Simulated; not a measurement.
The numbers below are computed, except where a source is named.
Species: Fm+. Configuration: [Rn] 5f12 7s1.

Code: a radial shooting solver on a logarithmic mesh with Libxc functionals. Model: Dirac Kohn-Sham, PBEsol, spin-unpolarised, spherical densities, point nucleus; open shells are shared between the two j in proportion to 2j + 1.

Energy parts (eV):
| part | energy |
|---|---|
| total | -950078.63 |
| kinetic | 1232148.37 |
| electron-nucleus | -2516514.33 |
| Hartree | 349340.72 |
| exchange-correlation | -15053.39 |

Orbitals (lengths in bohr, moments of r in powers of bohr; r(90%) holds 90 % of the orbital's charge):
| orbital | occ. | eigenvalue (eV) | <1/r> | r(90%) | <r^4> | small-component weight |
|---|---|---|---|---|---|---|
| 1s1/2 | 2 | -142529.7 | 144.9 | 0.0224 | 1.231e-07 | 1.56e-01 |
| 2s1/2 | 2 | -27504.06 | 37.35 | 0.0787 | 0.00001596 | 3.74e-02 |
| 2p1/2 | 2 | -26574.80 | 37.15 | 0.0677 | 8.899e-06 | 3.75e-02 |
| 2p3/2 | 4 | -20721.40 | 25.12 | 0.0828 | 0.00001969 | 3.05e-02 |
| 3s1/2 | 2 | -7124.409 | 13.40 | 0.191 | 0.0005679 | 1.30e-02 |
| 3p1/2 | 2 | -6705.162 | 13.27 | 0.184 | 0.0004748 | 1.29e-02 |
| 3p3/2 | 4 | -5326.925 | 10.07 | 0.212 | 0.0008442 | 1.08e-02 |
| 3d3/2 | 4 | -4691.828 | 9.976 | 0.188 | 0.0005223 | 1.07e-02 |
| 3d5/2 | 6 | -4427.503 | 9.395 | 0.196 | 0.0006117 | 1.03e-02 |
| 4s1/2 | 2 | -1903.048 | 5.743 | 0.400 | 0.01107 | 4.86e-03 |
| 4p1/2 | 2 | -1710.309 | 5.619 | 0.400 | 0.01106 | 4.75e-03 |
| 4p3/2 | 4 | -1336.062 | 4.522 | 0.454 | 0.01841 | 3.95e-03 |
| 4d3/2 | 4 | -1038.672 | 4.351 | 0.456 | 0.01839 | 3.74e-03 |
| 4d5/2 | 6 | -972.3728 | 4.146 | 0.471 | 0.02101 | 3.55e-03 |
| 4f5/2 | 6 | -580.3323 | 3.908 | 0.464 | 0.01955 | 3.21e-03 |
| 4f7/2 | 8 | -561.9168 | 3.831 | 0.472 | 0.02083 | 3.13e-03 |
| 5s1/2 | 2 | -441.6129 | 2.606 | 0.799 | 0.1803 | 1.69e-03 |
| 5p1/2 | 2 | -362.3858 | 2.489 | 0.830 | 0.2088 | 1.58e-03 |
| 5p3/2 | 4 | -265.2642 | 2.067 | 0.946 | 0.3533 | 1.28e-03 |
| 5d3/2 | 4 | -151.1255 | 1.848 | 1.06 | 0.5457 | 1.06e-03 |
| 5d5/2 | 6 | -136.8069 | 1.764 | 1.10 | 0.6372 | 9.92e-04 |
| 6s1/2 | 2 | -66.6465 | 1.077 | 1.79 | 4.492 | 4.05e-04 |
| 6p1/2 | 2 | -43.2825 | 0.9512 | 2.03 | 7.417 | 3.21e-04 |
| 6p3/2 | 4 | -28.5882 | 0.7639 | 2.47 | 16.13 | 2.17e-04 |
| 5f5/2 | 5.14286 | -12.7655 | 1.230 | 1.77 | 5.320 | 5.21e-04 |
| 5f7/2 | 6.85714 | -10.8045 | 1.186 | 1.87 | 6.780 | 4.90e-04 |
| 7s1/2 | 1 | -9.5789 | 0.3603 | 5.06 | 279.4 | 4.80e-05 |
| 6d3/2 | 0 | -6.6577 | 0.4467 | 4.59 | 191.0 | 6.94e-05 |
| 6d5/2 | 0 | -6.0368 | 0.4130 | 4.95 | 255.1 | 5.85e-05 |
| 7p1/2 | 0 | -5.9623 | 0.2836 | 6.42 | 718.6 | 2.92e-05 |
| 7p3/2 | 0 | -4.8195 | 0.2404 | 7.48 | 1327 | 2.21e-05 |

The highest occupied level is 7s1/2 at -9.579 eV. Summed over all electrons, <r^2> = 67.09 bohr^2, which gives a Langevin (diamagnetic) susceptibility term of -53.1 x 10^-6 cm^3/mol.

Cost: the calculation behind this took 0.29 s of wall time on one thread (processor not recorded).
